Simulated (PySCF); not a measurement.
A side-by-side comparison of computed properties.

First species: C4H13FN2Si.
SMILES: `CC[C@@H](F)[Si@@H](N)NC`

Second species: C₅H₁₂OSSi₂.
SMILES: `CC#C[Si@@H](O)SC[SiH2]C`

Levels: PBE0/pcSseg-1 for dipole moment, HOMO energy, LUMO energy and HOMO–LUMO gap; GFN2-xTB for rotational constant A and rotational constant C. Geometries: GFN2-xTB. Each species is one conformer at its optimised geometry, gas phase, non-relativistic unless stated. Electronic properties by PySCF.

Dipoles, sizes and rotational constants follow the conformer. The torsions of the flexible species, by atom-mapped SMILES:
- `[CH3:1][CH2:2][C@@H:3]([F:4])[Si@@H:5]([NH2:6])[NH:7][CH3:8]`: C1–C2–C3–F4 66°, C2–C3–Si5–N6 -58°, C3–Si5–N7–C8 57°, H–N6–Si5–C3 71°, H–N6–Si5–C3 -63°
- `[CH3:1][C:2]#[C:3][Si@@H:4]([OH:5])[S:6][CH2:7][SiH2:8][CH3:9]`: C3–Si4–S6–C7 54°, Si4–S6–C7–Si8 -176°, S6–C7–Si8–C9 -60°, H–O5–Si4–C3 85°

Task: Which of the two has the higher dipole moment, and by how much?

Result: The second: 2.40 D against 2.26 D, a difference of 0.14 D.

Task: Which has the higher rotational constant C?

Result: The first: 0.878 GHz against 0.373 GHz, a difference of 0.505 GHz.

Task: Which of the two has the higher HOMO energy, and by how much?

Result: The second: -6.77 eV against -6.82 eV, a difference of 0.05 eV.

Task: Which of the two has the higher rotational constant A, and by how much?

Result: The first: 1.968 GHz against 1.239 GHz, a difference of 0.729 GHz.

Task: Which of the two has the higher LUMO energy, and by how much?

Result: The first: 0.99 eV against -0.39 eV, a difference of 1.38 eV.

Task: Which has the higher HOMO–LUMO gap?

Result: The first: 7.81 eV against 6.38 eV, a difference of 1.43 eV.

On the first: The dipole matches unit charges of opposite sign 0.47 Å apart (1 e·Å = 4.8032 D).

On the second: The dipole equals about 8.0 × 10⁻³⁰ C·m (1 D = 3.33564 × 10⁻³⁰ C·m).

Timing: of two timed runs behind this (PBE0/pcSseg-1 NMR shielding; inputs of 21 atoms), the shorter took 62 s of wall time and the longer 74 s, on one thread of Arm Neoverse N1 or Arm Neoverse V1. The hosts were shared with other jobs, which can slow a run.
